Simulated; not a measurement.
Relaxations of different proposals for one formula. C2H6F2Si, drawn as C[SiH2]C(F)F. Multiplicity 1 throughout.

Start A:

```xyz
11

C     -0.9437    -0.0775     1.2467
Si     0.5943    -0.4119     0.2423
C      0.4248     0.3647    -1.4474
F     -0.7989     0.9987    -1.5437
F      1.4371     1.2858    -1.6361
H     -0.8386    -0.5405     2.2493
H     -1.8237    -0.5113     0.7293
H     -1.0823     1.0176     1.3573
H      0.7765    -1.8635     0.0970
H      1.7605     0.1621     0.9293
H      0.4940    -0.4244    -2.2240
```
Charge 0, spin multiplicity 1.

Method: PBE-D3(BJ)/def2-TZVP, restricted.

|  | start | first stationary point | final structure | point group; torsions C1-Si2-C3-F4, H6-C1-Si2-C3 (°) | ΔE (kcal/mol) |
|---|---|---|---|---|---|
| A | torsions set: C1-Si2-C3-F4 = 0 deg, H6-C1-Si2-C3 = 180 deg | minimum | same bonds | Cs; -59, -180 | 0.0 |
| B | torsions set: C1-Si2-C3-F4 = 120 deg, H6-C1-Si2-C3 = 120 deg | saddle of order 2 (Cs; mode on H; against the end: another conformation, C–Si–C–F torsions 120/121° against 58/176°) | same bonds | C1; 58, -179 | 0.4 |
| C | flat 2D drawing taken as the geometry | minimum | same bonds | Cs; 59, -180 | 0.0 |
| D | torsions set: C1-Si2-C3-F4 = -120 deg, H6-C1-Si2-C3 = 60 deg | minimum | same bonds | Cs; -59, 60 | 0.0 |
| E | force-field geometry of the drawing | minimum | same bonds | Cs; -59, -60 | 0.0 |
| F | torsions set: C1-Si2-C3-F4 = 60 deg, H6-C1-Si2-C3 = -60 deg | minimum | same bonds | C1; 58, -59 | 0.4 |
| G | torsions set: C1-Si2-C3-F4 = 60 deg, H6-C1-Si2-C3 = -120 deg | minimum | same bonds | C1; 58, -179 | 0.4 |
| H | torsions set: C1-Si2-C3-F4 = -60 deg, H6-C1-Si2-C3 = -60 deg | minimum | same bonds | Cs; -59, -60 | 0.0 |
| I | torsions set: C1-Si2-C3-F4 = -120 deg, H6-C1-Si2-C3 = 180 deg | minimum | same bonds | Cs; -59, 180 | 0.0 |

A symmetric start tends to keep its symmetry and may stop on a saddle point; such points were followed down their imaginary modes. ΔE is the electronic energy of the final structure above the lowest one found. Bonds are judged by distance (1.2 times the sum of covalent radii, 1.32 for bridging hydrogen, 1.5 where pieces are held stiffly; atoms across a flat four-ring of two O, N, S or halogen bridges, and doubly bridged s-block atoms, are not joined). A few starts can't show that the lowest structure is among them.
C: The run left the plane of its flat start without a push: numerical noise or an electronic solution of lower symmetry broke it.
